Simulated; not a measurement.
`C1[SiH2][Se]1` and `O[SiH]1C[Se]1` differ in one atom or group.

PBE0-D4/def2-TZVP geometries, multiplicity 1. Each molecule was computed in one conformer, which needn't be the lowest.

Scalar relativity is left out up to krypton.

| property | `C1[SiH2][Se]1` |
| --- | --- |
| HOMO energy (PBE/def2-TZVPP) / eV | -5.52 |
| HOMO energy (ωB97M-V/def2-TZVPP) / eV | -8.77 |
| HOMO energy (B3LYP/def2-TZVPP) / eV | -6.38 |
| HOMO–LUMO gap (PBE0/def2-TZVPP) / eV | 6.08 |
| size of the dipole moment (ωB97M-V/def2-TZVPP) / D | 1.77 |
| LUMO energy (PBE/def2-TZVPP) / eV | -1.37 |

**Question.** Give the same properties after the change, and the shifts. (An estimate is asked.)

**Answer.** The calculation gave: 
| property | `O[SiH]1C[Se]1` | shift |
| --- | --- | --- |
| HOMO energy (PBE/def2-TZVPP) / eV | -5.47 | 0.05 |
| HOMO energy (ωB97M-V/def2-TZVPP) / eV | -8.74 | 0.03 |
| HOMO energy (B3LYP/def2-TZVPP) / eV | -6.34 | 0.04 |
| HOMO–LUMO gap (PBE0/def2-TZVPP) / eV | 6.28 | 0.20 |
| size of the dipole moment (ωB97M-V/def2-TZVPP) / D | 1.99 | 0.22 |
| LUMO energy (PBE/def2-TZVPP) / eV | -1.23 | 0.14 |

The zero-point energy changes by 15.9 kJ/mol with +3 modes. Dipoles are sizes alone; their direction can turn.

B3LYP here is the variant with VWN-RPA as its local correlation; programs differ in this.

Spin–orbit coupling is left out; it splits and shifts lone-pair levels of the heavy atoms by tenths of an eV.

Positive LUMOs are unbound, so they and the gaps depend on the basis.

Wall-clock times of runs on species here (7 to 8 atoms): PBE0-D4/def2-TZVPP single point (2 runs), 2.5 to 3.2 s each; B97M-V/def2-TZVPP single point (2 runs), 7.5 to 9.5 s each; wB97M-V/def2-TZVPP single point (2 runs), 9 to 11 s each; PBE0-D4/def2-TZVP relaxation (2 runs), 19 to 25 s each; PBE0-D4/def2-TZVP vibrational analysis (2 runs), 93 s each. They ran on 2 to 4 threads of Arm Neoverse V1. The hosts were shared with other jobs. The program was a development build.
